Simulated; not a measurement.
Reaction (substitution at a C–C bond): `CCCC(OC)OC` + `[SiH3]SS` → `CCSS[SiH3]` + `COC(C)OC`

Computed with an electronic-structure code on PBE0-D4/def2-TZVP structures; ΔE is electronic, products minus reactants. CBS: MP2 limit from def2 TZ/QZ plus the TZ coupled-cluster correction, frozen cores. DFT in def2-TZVPP. Each species was taken in one conformer, which may not be the lowest.

**Question.** Is it downhill or uphill in electronic energy at CCSD(T)/CBS, and by how much? (Estimate.)

**Answer.** Computed: Downhill: ΔE = -11.4 kJ/mol.

**Question.** What do these levels give: r2SCAN0-D4, BHLYP-D4, ωB97M-V, revPBE, r2SCAN, r2SCANh, RPA@PBE/def2-TZVPP, HF/def2-TZVPP, MP2/def2-TZVPP, SCS-MP2/def2-TZVPP, CCSD(T)/def2-TZVPP, MP2/CBS(def2)? (Best estimate.)

**Answer.** Computed: r2SCAN0-D4 -12.6, BHLYP-D4 -11.5, ωB97M-V -9.9, revPBE -15.3, r2SCAN -15.0, r2SCANh -13.9, RPA@PBE/def2-TZVPP -4.2, HF/def2-TZVPP -2.5, MP2/def2-TZVPP -13.7, SCS-MP2/def2-TZVPP -10.6, CCSD(T)/def2-TZVPP -8.0, MP2/CBS(def2) -17.0 kJ/mol.

Largest T1 diagnostic among the species: 0.012.

From BLYP to BHLYP (50 % exact exchange), in def2-TZVPP and without D4, ΔE moves by +6.2 kJ/mol. In def2-TZVPP, CCSD(T) changes the Hartree–Fock value by −5.5 kJ/mol (the triples alone add −3.0 kJ/mol) and MP2 changes it by −11.2 kJ/mol.

Wall times of runs on species here: PBE0-D4/def2-TZVP vibrational analysis (3 runs), 71 s to 9.5 min each. They ran on 2 to 4 threads of various AMD EPYC, Arm Neoverse and Intel Xeon processors, plus one NVIDIA H100 GPU for one of the runs. Shared hosts and GPUs; development build.
